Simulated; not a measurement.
CH14ClFSi4, closed shell: at the start structure of a reaction step.

Input (in.yaml):

```yaml
crystal:
  periodic: [false, false, false]
  atoms:
    - {symbol: Si, position_ang: [-0.383513, -0.048706, -0.668640]}
    - {symbol: Si, position_ang: [1.887276, -0.406407, -0.204450]}
    - {symbol: Si, position_ang: [-1.622894, -0.418867, 1.282213]}
    - {symbol: Si, position_ang: [-0.978907, -1.724801, -2.189345]}
    - {symbol: C, position_ang: [-0.651099, 1.673839, -1.385561]}
    - {symbol: H, position_ang: [1.202748, 1.833980, 2.675991]}
    - {symbol: Cl, position_ang: [0.927127, 2.963097, 2.117527]}
    - {symbol: H, position_ang: [1.866928, -0.520059, 2.435565]}
    - {symbol: F, position_ang: [1.649892, 0.012834, 3.171410]}
    - {symbol: H, position_ang: [2.021195, -1.308451, 0.994966]}
    - {symbol: H, position_ang: [2.610227, -1.111808, -1.296052]}
    - {symbol: H, position_ang: [2.614598, 0.847414, 0.125524]}
    - {symbol: H, position_ang: [-3.075145, -0.419835, 0.952764]}
    - {symbol: H, position_ang: [-1.263129, -1.754698, 1.832250]}
    - {symbol: H, position_ang: [-1.368384, 0.616451, 2.316417]}
    - {symbol: H, position_ang: [-2.433691, -1.673971, -2.501216]}
    - {symbol: H, position_ang: [-0.663704, -3.060853, -1.613787]}
    - {symbol: H, position_ang: [-0.218081, -1.568682, -3.460168]}
    - {symbol: H, position_ang: [-1.707382, 1.829979, -1.615308]}
    - {symbol: H, position_ang: [-0.077791, 1.808260, -2.305158]}
    - {symbol: H, position_ang: [-0.336472, 2.430983, -0.664841]}
basis:
  gaussian: {orbitals: def2-TZVPP}
hamiltonian: {xc: {name: CAM-B3LYP}, dispersion: d4}
```

Launched with

```bash
dft run in.yaml --threads 4 --pin off --events-out ev --progress --plain --max-ram 66560MiB --backend cuda --devices 0, --max-vram 37GiB
```

What the program printed:

```
Functional definition: CAM-B3LYP
  name "CAM-B3LYP"
  cite "Yanai, Tew & Handy, Chem. Phys. Lett. 393, 51 (2004) doi:10.1016/j.cplett.2004.06.011"
  cite "Iikura, Tsuneda, Yanai & Hirao, J. Chem. Phys. 115, 3540 (2001) doi:10.1063/1.1383587"
  cite "Becke, Phys. Rev. A 38, 3098 (1988) doi:10.1103/PhysRevA.38.3098"
  cite "Lee, Yang & Parr, Phys. Rev. B 37, 785 (1988) doi:10.1103/PhysRevB.37.785"
  cite "Vosko, Wilk & Nusair, Can. J. Phys. 58, 1200 (1980) doi:10.1139/p80-159"
  parameter alpha = 0.19
  parameter beta = 0.46
  parameter omega = 0.33/bohr
  parameter ac = 0.81
  # Exact exchange under (alpha + beta erf(omega r))/r, Becke's under what is left of 1/r.
  exchange = (1 - alpha - beta)*b88_x + beta*b88_x_sr(omega) + alpha*exact_x + beta*exact_x_lr(omega)
  correlation = (1 - ac)*vwn5_c + ac*lyp_c
2639 factors; their error is unknown
657 factors; integrals over basis functions are off by at most 1.3e-5 eV
mean field evaluation 1: about -48012.8731 eV, gradient 5.2e1 eV
mean field evaluation 2: about -48012.6700 eV, gradient 5.5e1 eV
mean field evaluation 4: about -48018.3155 eV, gradient 2.6e0 eV
mean field evaluation 8: about -48018.3239 eV, gradient 2.0e-2 eV
mean field evaluation 16: about -48018.3833 eV, gradient 3.8e-5 eV
mean field -48018.38330102 eV, -1764.6430382834 hartree, gradient 3.8e-5 eV, S^2 0.000000; 0 other end points of the search recorded, 0 dependent functions left out
reference -48018.38349815 eV, -1764.6430455277 hartree; 51, 51 occupied and 417, 417 virtual orbitals, 2639 factors
Total energy: -48018.94843557 eV, -1764.6638065948 hartree
```

Time: 7 s of wall clock on 4 CPU threads of an AMD EPYC 7R13 and a share of one NVIDIA H100; the host was shared. Peak host memory: 1.2 GiB.
